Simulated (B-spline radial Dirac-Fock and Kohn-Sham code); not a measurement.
## Elastic and transport cross sections of radium for positrons

Method: relativistic (Dirac) partial waves in the static field of the Dirac-Fock atom, without polarisation or absorption potentials. Computed with a radial finite-basis atomic code. Below a few hundred eV the neglected polarisation potential matters, most of all at small angles. σ_tr1 and σ_tr2 weight the cross section with 1 − P₁ and 1 − P₂ of cos θ; "backward" is the share scattered beyond 90°.

```csv
energy (eV),σ (a₀²),σ_tr1 (a₀²),σ_tr2 (a₀²),σ/σ_tr1,backward (%)
157,34.1,4.56,8.01,7.47,3.6
164,?,?,?,?,?
288,26.5,2.86,5.14,9.27,2.8
675,18.1,1.41,2.62,12.8,1.9
827,16.4,1.18,2.22,13.9,1.7
995,15.0,1.00,1.90,15.0,1.6
1700,11.5,0.609,1.18,18.9,1.2
2170,10.2,0.481,0.942,21.2,1.0
2290,9.91,0.456,0.895,21.7,0.98
3370,8.08,0.309,0.616,26.1,0.79
6100,5.82,0.165,0.339,35.2,0.54
19200,2.94,0.0418,0.0928,70.4,0.21
21900,2.71,0.0352,0.0789,77.0,0.18
57700,1.48,0.00918,0.0220,162,0.066
94200,1.10,0.00445,0.0110,248,0.036
108000,1.02,0.00362,0.00901,281,0.030
```

**Question.** Fill in the row for 164 eV.

**Answer.** σ = 33.5 a₀², σ_tr1 = 4.41 a₀², σ_tr2 = 7.77 a₀², σ/σ_tr1 = 7.59, backward 3.6 %. The ratio σ/σ_tr1 is roughly the number of elastic collisions that randomise the direction.
